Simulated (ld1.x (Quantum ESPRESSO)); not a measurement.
## francium (Fr): excitation energies, all-electron against PAW

Fr, PAW, made with ld1.x (Quantum ESPRESSO) 7.5 (LDA (PZ), scalar-relativistic). Core [Xe] 4f14 5d10, reference 6s2 6p6 6d0 7s0.75 7p0.25. Waves: 6s (bound): rcut 2.95, rcutus 3.45 bohr; 7s (bound): rcut 2.95, rcutus 3.45 bohr; 6p (bound): rcut 3.00, rcutus 4.00 bohr; 7p (bound): rcut 3.00, rcutus 4.00 bohr; 6d (bound, empty): rcut 3.90, rcutus 4.40 bohr; 6d channel at 1.65 Ry: rcut 3.90, rcutus 4.40 bohr. Local part: all-electron potential smoothed inside 2.80 bohr (lloc = -1). Core correction: a·sin(br)/r model core, default radius (core density twice the valence density). Augmentation charge: PSQ, inside the norm-conserving radii.

Energies are relative to the spin-unpolarised reference configuration 6s2 6p6 6d0 7s0.75 7p0.25; without spin polarisation the order of configurations can differ from experiment. Not all tests gave a result: test run stopped at test 7 of 9 (negative rho).

Its overlap operator is not positive definite in a basis up to 400 Ry (lowest eigenvalue p -0.39), so the file is unfit for use: the generalised eigenproblem breaks down once the basis is large enough, and its test numbers describe a broken file.

| valence configuration | charge | ΔE all-electron (eV) | error AE − PS (meV) |
| --- | --- | --- | --- |
| 6s2 6p6 6d0 7s1 7p0 | 0 | -0.421 | +0.1 |
| 6s2 6p6 6d0 7s0 7p0 | +1 | 3.772 | +3.1 |
| 6s2 6p6 6d0 7s0.5 7p0 | +0.5 | 1.206 | +0.3 |
| 6s2 6p6 6d0 7s0 7p1 | 0 | 1.310 | +1.4 |
| 6s2 6p6 6d0.5 7s0.5 7p0 | 0 | 0.580 | -0.7 |
| 6s2 6p6 6d1 7s0 7p0 | 0 | 1.571 | -1.6 |

The ghost test of this file was not conclusive.

The calculation behind this took 2.4 s on one thread (processor not recorded).
